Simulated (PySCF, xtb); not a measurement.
2-silylethylsilane (C₂H₁₀Si₂), SMILES [SiH3]CC[SiH3].

GFN2-xTB (xtb 6.7.1) at its own geometry gives an orbital gap of 5.19 eV and a dipole moment of 0.00 D.

Geometry optimised at B3LYP-D3(BJ)/def2-SVP. Other conformers were not sampled.

Problem. What does PBE/def2-TZVP (PySCF) give? (Estimate from the structure and the level; the computed values follow.)

Solution. gap 6.36 eV (levels -6.81 and -0.45 eV), dipole 0.00 D.
